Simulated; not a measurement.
Cu(AsH3)(CN) (CH3AsCuN). The state is a singlet with charge 0. Geometry B3LYP-D4/def2-SVP, basis def2-TZVP.

```tsv
atom	x (Å)	y (Å)	z (Å)
Cu1	0.091	-0.902	-0.279
As2	-0.121	1.324	0.364
H3	-0.673	2.349	-0.603
H4	1.103	2.099	0.802
H5	-1.005	1.663	1.544
C6	0.252	-2.705	-0.764
N7	0.353	-3.827	-1.063
```

```tsv
run	HOMO (eV)	LUMO (eV)
A	-10.47	0.90
B	-10.18	0.46
C	-6.90	-1.63
D	-7.48	-1.51
E	-7.24	-1.65
F	-6.21	-2.11
```

LC-ωPBE has ω = 0.4 bohr⁻¹. B3LYP takes the VWN-RPA correlation. HSE06 is defined as in plane-wave codes, on full-range PBE exchange.

Q: The runs used B3LYP, HSE06, LC-ωPBE, PBE, r2SCANh, ωB97M-V. Estimate which is which.

A: A LC-ωPBE (range-separated); B ωB97M-V (range-separated); C r2SCANh (10 % exact exchange); D B3LYP (20 % exact exchange); E HSE06 (range-separated); F PBE (0 % exact exchange). Exact exchange lowers occupied and raises empty levels; among semilocal functionals meta-GGAs tend to open the gap a little, and such runs are hard to tell apart. The gap grows from 4.10 eV (PBE) to 11.37 eV (LC-ωPBE).

Time and hardware: 6 timed runs behind this (inputs of 7 atoms) needed 2 to 8 s of wall time each (median 2.8 s), on 4 threads of Arm Neoverse V2. The hosts were shared with other jobs. The program was a development build.
